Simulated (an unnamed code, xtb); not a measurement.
One start relaxed at several levels (xtb for GFN2-xTB, else the unnamed code in def2-TZVP; the unnamed code runs restricted): Ge2H6O2, drawn as [OH][GeH2][GeH2][OH].

```xyz
10

Ge     0.8168    -0.6276     0.6880
Ge    -0.6482     1.0317    -0.2231
O     -0.7721     0.8080    -1.9934
O      0.1684    -2.2553     0.3284
H      0.9198    -0.4384     2.2230
H      2.2217    -0.4786     0.0507
H     -2.0525     0.8841     0.4159
H     -0.0838     2.4426     0.0826
H      0.1583     0.8971    -2.3205
H     -0.7283    -2.2637     0.7484
```
Charge 0, spin multiplicity 1.

Bonds are judged by distance (1.2 times the sum of covalent radii, 1.32 for bridging hydrogen, 1.5 where pieces are held stiffly; atoms across a flat four-ring of two O, N, S or halogen bridges, and doubly bridged s-block atoms, are not joined).

```tsv
level	first stationary point	lowering from it (kcal/mol)	final structure	point group	Ge–Ge bonds (Å)	Ge–O bonds (Å)	Ge–H bonds (Å)	lowest mode (cm⁻¹)	rough cost (core-s, shared machine)
GFN2-xTB	very flat minimum (lowest mode 9 cm⁻¹; its symmetry is not resolved)	0.0	same bonds	C2	2.413	1.749	1.514 to 1.518	9	-
PBE	very flat minimum (lowest mode 18 cm⁻¹; its symmetry is not resolved)	0.0	same bonds	C2	2.464	1.812	1.548 to 1.560	18	200
PBE0	very flat minimum (lowest mode 20 cm⁻¹; its symmetry is not resolved)	0.0	same bonds	C2	___	___	___	20	300
```

Problem. Estimate the withheld PBE0 entries.

Solution. 
- PBE0, Ge–Ge bonds (Å): 2.446
- PBE0, Ge–O bonds (Å): 1.787
- PBE0, Ge–H bonds (Å): 1.537 to 1.547

GFN2-xTB: Another start of this set ends 5.47 kcal/mol lower at this level ([OH][GeH2][O][GeH3]; C1).
PBE: Another start of this set ends 6.20 kcal/mol lower at this level ([OH][GeH]([OH])[GeH3]; Cs).
PBE0: Another start of this set ends 6.65 kcal/mol lower at this level ([OH][GeH2][O][GeH3]; C1).
